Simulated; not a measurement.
C14H14N2O2Ti⁻, that is Ti(C5H4Me)2(NCO)2 with one electron more, relaxed as a doublet with UKS PBE-D4/def2-SVP, starting from the PBE-D4/def2-SVP geometry of the neutral singlet. Force threshold 0.03 eV/Å.

The highest occupied level of the relaxed charge -1 doublet lies above zero (up to 0.81 eV). By energy differences its removal costs 1.83 eV (each at its own geometry, to the charge 0 singlet, at PBE0-D4/def2-TZVP). The relaxation made no stability test and no search for a lower SCF solution. No other spin state of charge -1 was run.

Start:

```xyz
33

Ti    0.098    0.093   -0.269
C     0.910   -2.157    0.195
C     0.311   -3.354   -0.474
C     2.013   -1.369   -0.270
C     2.252   -0.323    0.657
C     1.289   -0.446    1.711
C     0.485   -1.582    1.429
H    -0.795   -3.328   -0.414
H     0.654   -4.290    0.015
H     0.597   -3.410   -1.541
H     2.555   -1.531   -1.209
H     3.037    0.437    0.582
H     1.203    0.197    2.595
H    -0.359   -1.933    2.033
C    -0.732    2.203    0.596
C    -1.606    2.301    1.809
C     0.691    2.252    0.570
C     1.129    2.162   -0.789
C    -0.032    2.101   -1.611
C    -1.169    2.099   -0.768
H    -2.578    1.795    1.656
H    -1.819    3.366    2.045
H    -1.122    1.856    2.701
H     1.337    2.356    1.449
H     2.167    2.169   -1.141
H    -0.042    1.999   -2.701
H    -2.210    1.994   -1.094
N     0.045   -0.581   -2.108
C     0.093   -1.180   -3.160
O     0.130   -1.762   -4.201
N    -1.706   -0.503    0.225
C    -2.849   -0.710    0.571
O    -3.973   -0.922    0.911
```

```tsv
step	energy (eV)	largest force component (eV/Å)	SCF passes
1	-44891.2484	1.690	44
2	-44891.4571	0.643	30
3	-44891.4872	0.225	30
4	-44891.4927	0.086	25
5	-44891.4942	0.065	25
6	-44891.4960	0.079	25
7	-44891.4985	0.159	28
8	-44891.4999	0.089	26
9	-44891.5012	0.025	25
10	-44891.5020	0.041	25
11	-44891.5024	0.083	24
12	-44891.5027	0.067	24
13	-44891.5031	0.026	25
14	-44891.5033	0.023	24
```

Force components are those of the run's own axes.

End:

```xyz
33

Ti    0.142    0.134   -0.246
C     0.861   -2.087    0.298
C     0.215   -3.258   -0.379
C     2.011   -1.356   -0.153
C     2.279   -0.322    0.781
C     1.304   -0.405    1.825
C     0.443   -1.491    1.530
H    -0.888   -3.145   -0.379
H     0.465   -4.215    0.132
H     0.539   -3.337   -1.435
H     2.549   -1.541   -1.090
H     3.077    0.426    0.700
H     1.217    0.269    2.687
H    -0.442   -1.785    2.105
C    -0.628    2.200    0.629
C    -1.411    2.229    1.908
C     0.793    2.285    0.477
C     1.116    2.229   -0.916
C    -0.110    2.149   -1.633
C    -1.172    2.119   -0.698
H    -2.215    1.466    1.887
H    -1.885    3.220    2.086
H    -0.762    2.013    2.781
H     1.509    2.387    1.301
H     2.122    2.241   -1.355
H    -0.211    2.020   -2.715
H    -2.231    1.973   -0.939
N     0.055   -0.613   -2.159
C     0.014   -1.179   -3.221
O    -0.010   -1.737   -4.295
N    -1.783   -0.560    0.041
C    -2.913   -0.964    0.157
O    -4.047   -1.365    0.289
```

By distances, no bond broke or formed. The bond that changes most is Ti1–N31, from 1.96 to 2.07 Å (atoms count from 1).

The force fell under the threshold at step 9, but the optimiser went on and released 0.002 eV more. No frequencies were taken in this run, so the end may be a saddle point.

It took 67 s on 2 threads of AMD EPYC 7R13 on a shared host and a share (18 GiB) of an NVIDIA H100 80GB HBM3.
